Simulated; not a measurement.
Species: the gold ion Au+. Configuration: [Xe] 4f14 5d10 (the NIST ground configuration). Calculated with a radial shooting solver on a logarithmic mesh with Libxc functionals: scalar-relativistic Kohn-Sham, PBE, spin-polarised, spherical densities, point nucleus.

Local quantities along the radius. ELF = 1/(1 + alpha^2) is the electron localisation function; alpha = (tau - tau_W)/tau_unif compares the Pauli kinetic energy density with that of the uniform gas (summed over spins); s = |grad rho|/(2 (3 pi^2)^(1/3) rho^(4/3)) is the reduced gradient; 4 pi r^2 rho is in e/bohr; r v_xc is r times the local exchange-correlation potential of spin up (hartree bohr). tau is taken from the large components.

r (bohr)     ELF    alpha       s  4 pi r^2 rho    r v_xc
0.0009992  0.999  0.02263  0.9070         10.42   -0.1427
0.001163   0.999  0.02356  0.8407         13.01   -0.1520
0.001343   0.999  0.02468  0.7871         16.00   -0.1626
0.001564   0.999  0.02616  0.7393         19.79   -0.1757
0.001821   0.999  0.02802  0.6996         24.34   -0.1908
0.002119   0.999  0.03039  0.6673         29.74   -0.2080
0.002467   0.999  0.03343  0.6418         36.05   -0.2273
0.002872   0.999  0.03735  0.6225         43.31   -0.2487
0.003344   0.998  0.04249  0.6093         51.47   -0.2721
0.003893   0.998  0.04931  0.6018         60.43   -0.2973
0.004532   0.997  0.05856  0.6001         69.95   -0.3241
0.005234   0.995  0.07056  0.6038         79.15   -0.3505
0.006093   0.992  0.08834  0.6132         88.54   -0.3790
0.007094   0.987   0.1142  0.6285         96.98   -0.4073
0.008258   0.977   0.1527  0.6492         103.7   -0.4346
0.009614   0.957   0.2116  0.6744         108.1   -0.4597
0.01119    0.916   0.3034  0.7013         109.6   -0.4818
0.01303    0.834   0.4465  0.7238         108.3   -0.5001
0.01517    0.695   0.6617  0.7306         104.7   -0.5145
0.01766    0.525   0.9517  0.7040         100.3   -0.5259
0.02039    0.394    1.239  0.6328         97.41   -0.5356
0.02374    0.334    1.413  0.5127         97.82   -0.5520
0.02764    0.360    1.334  0.3852         103.5   -0.5903
0.03217    0.464    1.076  0.3011         114.6   -0.6572
0.03746    0.602   0.8137  0.2806         128.9   -0.7374
0.04361    0.706   0.6459  0.3105         141.8   -0.8114
0.05076    0.742   0.5891  0.3692         148.1   -0.8669
0.0591     0.702   0.6511  0.4352         144.8   -0.8976
0.0688     0.575   0.8590  0.4787         133.4   -0.9034
0.07945    0.422    1.170  0.4565         121.2   -0.8965
0.0925     0.347    1.372  0.3467         115.1   -0.9081
0.1077     0.417    1.183  0.2330         120.3   -0.9895
0.1254     0.580   0.8512  0.2144         131.8    -1.113
0.1459     0.699   0.6559  0.2831         137.7    -1.207
0.1699     0.703   0.6498  0.3932         128.0    -1.235
0.1978     0.557   0.8914  0.4915         105.0    -1.191
0.2303     0.334    1.413  0.4651         82.81    -1.111
0.2681     0.292    1.557  0.2662         75.01    -1.115
0.3096     0.461    1.081  0.1545         81.11    -1.273
0.3604     0.659   0.7195  0.2040         89.10    -1.419
0.4195     0.718   0.6272  0.3229         85.64    -1.482
0.4884     0.657   0.7226  0.4578         69.16    -1.438
0.5686     0.493    1.014  0.5679         48.64    -1.322
0.6619     0.336    1.405  0.5695         33.27    -1.201
0.7706     0.338    1.401  0.4530         25.47    -1.164
0.8971     0.494    1.012  0.3868         22.08    -1.214
1.044      0.634   0.7591  0.4307         19.25    -1.248
1.206      0.660   0.7184  0.5256         15.70    -1.232
1.404      0.600   0.8169  0.6490         11.49    -1.169
1.635      0.489    1.022  0.7907         7.695    -1.078
1.903      0.363    1.324  0.9640         4.784   -0.9728
2.215      0.246    1.749   1.202         2.768   -0.8571
2.579      0.149    2.393   1.558         1.473   -0.7318
3.002      0.076    3.488   2.116        0.7060   -0.6125
3.495      0.031    5.550   3.028        0.2976   -0.5255
4.069      0.010    9.854   4.618        0.1071   -0.4568
4.699      0.003    19.20   7.381       0.03400   -0.3709
5.471      0.000    45.28   13.12      0.008054   -0.2597
6.369      0.000    128.3   25.54      0.001451   -0.1587
7.414      0.000    448.1   55.15     0.0001909  -0.08559

On this mesh the ELF has minima near r = 0.024, 0.092, 0.27, 0.66 bohr, which separate the shells, and maxima near 0.051 (0.74), 0.17 (0.70), 0.42 (0.72), 1.2 (0.66).

Self-consistent cycle (total energy in hartree, residual of the potential): 1: -18996.22515, 1e+01; 2: -19009.34410, 6e+00; 3: -19011.52996, 1e+00; 4: -19011.37813, 1e+00; 5: -19011.51914, 2e-02; 6: -19011.52502, 8e-03; 7: -19011.52508, 3e-03; 8: -19011.52509, 2e-03; 9: -19011.52509, 2e-04; 10: -19011.52509, 9e-05; 11: -19011.52509, 1e-05; 12: -19011.52509, 3e-07; 13: -19011.52509, 2e-08.

The calculation behind this took 0.41 s (wall time) on one thread (processor not recorded).
